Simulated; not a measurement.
`O=CBO[SiH3]` + HCl → `O=CBCl` + `O[SiH3]` at 600 K and 1 bar (ligand exchange at a B–O bond).

Calculated with an electronic-structure code (gas phase, PBE0-D4/def2-TZVP geometries, no zero-point term in ΔE). CCSD(T)/CBS is the MP2 limit (def2-TZVPP, def2-QZVPP) plus CCSD(T) − MP2 in def2-TZVPP, frozen cores. This one scheme is used for every species. One conformer a species, not always the lowest.

```
      species  CCSD(T)/CBS energy (Eh)  H − E (kJ/mol)  S (J/(mol·K))
`O=CBO[SiH3]`               -505.32779           221.6          419.7
          HCl               -460.38127            35.4          207.2
     `O=CBCl`               -598.99716           122.9          359.3
    `O[SiH3]`               -366.69042           135.7          307.9
```

H − E and S are ideal-gas, rigid-rotor, harmonic terms from PBE0-D4/def2-TZVP, for one conformer and one mirror image of each species. 1 Eh = 2625.50 kJ/mol, R = 8.31446 J/(mol·K).

Question: By hand: ΔE, ΔH, ΔS and ΔG.

Answer: ΔE = (-598.99716) + (-366.69042) − (-505.32779) − (-460.38127) = 0.02148 Eh = 56.4 kJ/mol. Δ(H − E) = 122.9 + 135.7 − 221.6 − 35.4 = 1.6, so ΔH = 58.0 kJ/mol. ΔS = 359.3 + 307.9 − 419.7 − 207.2 = 40.3 J/(mol·K). ΔG = 58.0 − 600 × (40.3)/1000 = 33.8 kJ/mol.

Question: By hand: the equilibrium constant, and the temperature at which ΔG would vanish if ΔH and ΔS stayed fixed.

Answer: log₁₀ K = −ΔG/(RT ln 10) = -2.9. ΔG = 0 at ΔH/ΔS = 1439 K.

TΔS isn't small against ΔH here. A doubt of 5 kJ/mol in ΔE shifts log₁₀ K by 0.4 here. Other conformers and mirror images would add mixing entropy, several J/(mol·K) or more a flexible species. Modes under 60 cm⁻¹, often nearly free rotors, make the harmonic entropy too high. These are equilibria of isolated gas molecules and say nothing of rates. Largest T1 diagnostic: 0.016 (customary marks: 0.02 for closed shells, 0.045 for open ones).

Wall times of runs on species here (2 to 10 atoms): CCSD(T)/def2-QZVPP single point, 0.95 s on 2 threads; MP2/def2-QZVPP single point (3 runs), 4.3 to 18 s each on 2 to 4 threads; CCSD(T)/def2-TZVPP single point (4 runs), 0.25 s to 1.7 min each on 2 to 4 threads; PBE0-D4/def2-TZVP vibrational analysis (4 runs), 1.5 s to 1.9 min each on 2 to 4 threads. The processor was Intel Xeon Platinum 8375C (where recorded). Some hosts were shared, so the times are rough. The program was a development build.
